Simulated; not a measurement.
Reactions of `OB(O)OC[SiH3]`.

Computed with an electronic-structure code on PBE0-D4/def2-TZVP structures; ΔE is electronic, products minus reactants. CBS: MP2 limit from def2 TZ/QZ plus the TZ coupled-cluster correction, frozen cores. This one scheme is used for every species. For Ge, Sc outer-core shells are correlated without core-valence functions, which leaves a few kJ/mol of doubt a bond. Scalar relativity is left out up to krypton. One conformer a species, not always the lowest.

Problem. Order these by ΔE at CCSD(T)/CBS, lowest first. (Best estimate.)
A. `OB(O)OC[SiH3]` → `COB(O)O` + `[SiH2]`
B. `OB(O)OC[SiH3]` + `OC(F)(F)F` → `FC(F)(F)O[SiH3]` + `COB(O)O`
C. `OB(O)OC[SiH3]` + `[OH][Sc]([F])[Cl]` → `[F][Sc]([Cl])[O][SiH3]` + `COB(O)O`
D. `OB(O)OC[SiH3]` + `C#[C][GeH2][NH2]` → `[NH2][GeH2][B](O)O` + `C#COC[SiH3]`
E. `OB(O)OC[SiH3]` + `C#COC` → `COB(O)O` + `C#COC[SiH3]`
F. `OB(O)OC[SiH3]` + `[ZnH][O][GeH3]` → `OB(O)[O][GeH3]` + `[SiH3]C[O][ZnH]`
G. `OB(O)OC[SiH3]` + `C=N` → `C=NC[SiH3]` + `OB(O)O`

Solution. C (-34.2 kcal/mol), B (-27.9 kcal/mol), G (-15.2 kcal/mol), E (-2.7 kcal/mol), F (-0.4 kcal/mol), A (+48.6 kcal/mol), D (+57.1 kcal/mol).

Largest T1 diagnostic: 0.017, for `[SiH3]C[O][ZnH]`.

Wall times of runs on species here: PBE0-D4/def2-TZVP vibrational analysis (13 runs), 0.9 s to 3.3 min each. They ran on 2 to 4 threads of various AMD EPYC, Arm Neoverse and Intel Xeon processors (where recorded), plus one NVIDIA H100 GPU for one of the runs. Some shared hosts and GPUs; development build.
